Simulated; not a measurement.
C₂H₇FSi₂, SMILES `FC=C([SiH3])[SiH3]`. Total charge 0; spin multiplicity 1.

```xyz
12

F     0.110    2.619   -0.182
C    -0.337    1.528    0.451
C    -0.052    0.292    0.067
Si   -0.775   -1.082    1.090
Si    1.017   -0.095   -1.413
H    -0.951    1.813    1.302
H     0.306   -1.938    1.646
H    -1.656   -1.941    0.256
H    -1.567   -0.498    2.207
H     2.207   -0.861   -0.957
H     0.244   -0.963   -2.341
H     1.455    1.127   -2.126
```

Problem. What are the harmonic wavenumbers in cm⁻¹ at PBE0-D4/def2-TZVP (finite differences of forces, unscaled)? (Best estimate.)

Solution. Computed: 60i, 115, 161, 183, 197, 338, 430, 569, 603, 635, 713, 719, 909, 932, 936, 936, 943, 947, 958, 980, 1148, 1368, 1679, 2218, 2222, 2225, 2228, 2231, 2255, 3174.

Problem. Is this a minimum?

Solution. No: 1 imaginary mode, so it is a saddle point.

Wall times of runs on this molecule (12 atoms): PBE0-D4/def2-TZVP relaxation, 25 s; PBE0-D4/def2-TZVP vibrational analysis, 3 min. They ran on 4 threads of Arm Neoverse V1. The hosts were shared, and the program was a development build.
